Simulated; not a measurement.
Values are calculated unless marked as measured or tabulated.
Coulomb parameter of the 5f shell of the einsteinium ion Es2+ in the model configuration [Rn] 5f9.5 7p1.5, as a second difference U = [E(n + 0.25) + E(n - 0.25) - 2 E(n)] / (0.25)^2 with all orbitals relaxed. "Bare": the charge of the atom changes with n. "Screened": the 7p shell takes up the change at fixed total charge, which measures U(5f,5f) + U(7p,7p) - 2 U(5f,7p). Code: a radial shooting solver on a logarithmic mesh with Libxc functionals. Model: scalar-relativistic Kohn-Sham, PBEsol, spin-unpolarised, spherical densities, point nucleus. Estimate both.

Answer. U(bare) = 14.953 eV, U(screened by 7p) = 6.263 eV, against the Slater integral F0(5f,5f) = 23.048 eV with frozen orbitals.

Cost: 5 timed runs behind this needed 0.2 to 0.22 s of wall time each (median 0.21 s), on one thread (processor not recorded).
